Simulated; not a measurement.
The numbers below are computed, except where a source is named.
All-electron atom: Sb2+ in [Kr] 4d10 5s2 5p1 (the NIST ground configuration).

Code: a radial shooting solver on a logarithmic mesh with Libxc functionals. Model: Dirac Kohn-Sham, BLYP, spin-unpolarised, spherical densities, point nucleus; open shells fill j = l - 1/2 first.

Energy parts (hartree):
part                        energy
total                  -6483.27500
kinetic                 6842.05414
electron-nucleus      -15710.30628
Hartree                 2555.73031
exchange-correlation    -170.75317

Orbitals (lengths in bohr, moments of r in powers of bohr):
| orbital | occ. | eigenvalue (hartree) | <r^4> |
|---|---|---|---|
| 1s1/2 | 2 | -1113.802 | 3.124e-06 |
| 2s1/2 | 2 | -170.0035 | 0.0005386 |
| 2p1/2 | 2 | -159.0997 | 0.0003460 |
| 2p3/2 | 4 | -149.8409 | 0.0004095 |
| 3s1/2 | 2 | -33.85833 | 0.02380 |
| 3p1/2 | 2 | -29.40153 | 0.02296 |
| 3p3/2 | 4 | -27.69350 | 0.02618 |
| 3d3/2 | 4 | -19.82013 | 0.02200 |
| 3d5/2 | 6 | -19.46510 | 0.02292 |
| 4s1/2 | 2 | -6.12570 | 0.7421 |
| 4p1/2 | 2 | -4.61806 | 0.9634 |
| 4p3/2 | 4 | -4.30103 | 1.108 |
| 4d3/2 | 4 | -1.91732 | 2.658 |
| 4d5/2 | 6 | -1.87128 | 2.801 |
| 5s1/2 | 2 | -1.07574 | 36.42 |
| 5p1/2 | 1 | -0.75636 | 71.10 |
| 5p3/2 | 0 | -0.72430 | 81.00 |

The highest occupied level is 5p1/2 at -20.582 eV. The density falls to 0.001 e/bohr^3 at r = 3.86 bohr. For comparison, the ionisation energy in NIST's Atomic Spectra Database is 25.324 eV (measured). In exact Kohn-Sham theory the highest level is minus the ionisation energy, but local and semilocal functionals leave it too shallow, through self-interaction and a potential that decays too fast; potentials with the right tail come closer.

Run on one thread of a shared host, so times are rough (Arm Neoverse N1): 0.18 s of CPU time, 0.18 s wall, 14 iterations on 2541 mesh points.

Beside tabulated values, note that spin-unpolarised runs miss the spin-polarisation part of the exchange energy of open shells.
